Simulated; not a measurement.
Results of a calculation; reference values are marked as such.
All-electron atom: the einsteinium ion Es71+ in [Ar] 3d10. Level of theory: Dirac Kohn-Sham, PBE, spin-unpolarised, spherical densities, point nucleus (a radial shooting solver on a logarithmic mesh with Libxc functionals).

Unscreened Slater integrals over Kohn-Sham orbitals (cm^-1). Large and small components are both included.

| integral | value |
|---|---|
| F0(3d5/2,3d5/2) | 1601800 |
| F2(3d5/2,3d5/2) | 826580 |
| F4(3d5/2,3d5/2) | 534330 |
| F0(3d5/2,3d3/2) | 1636200 |
| F2(3d5/2,3d3/2) | 836330 |
| G2(3d5/2,3d3/2) | 806100 |
| G4(3d5/2,3d3/2) | 520620 |
| F0(3d5/2,3p3/2) | 1488500 |
| F2(3d5/2,3p3/2) | 708770 |
| G1(3d5/2,3p3/2) | 741230 |
| G3(3d5/2,3p3/2) | 498670 |
| F0(3d5/2,3p1/2) | 1608300 |
| G3(3d5/2,3p1/2) | 581590 |
| F0(3d3/2,3d3/2) | 1673900 |
| F2(3d3/2,3d3/2) | 850010 |
| F0(3d3/2,3p3/2) | 1515900 |
| F2(3d3/2,3p3/2) | 704180 |
| G1(3d3/2,3p3/2) | 714500 |
| G3(3d3/2,3p3/2) | 480350 |
| F0(3d3/2,3p1/2) | 1644000 |
| G1(3d3/2,3p1/2) | 917070 |
| F0(3p3/2,3p3/2) | 1424700 |
| F2(3p3/2,3p3/2) | 702770 |
| F0(3p3/2,3p1/2) | 1521100 |
| G2(3p3/2,3p1/2) | 682970 |
| F0(3p1/2,3p1/2) | 1651300 |

Timing: the calculation behind this needed 0.08 s of wall time on one thread (processor not recorded).
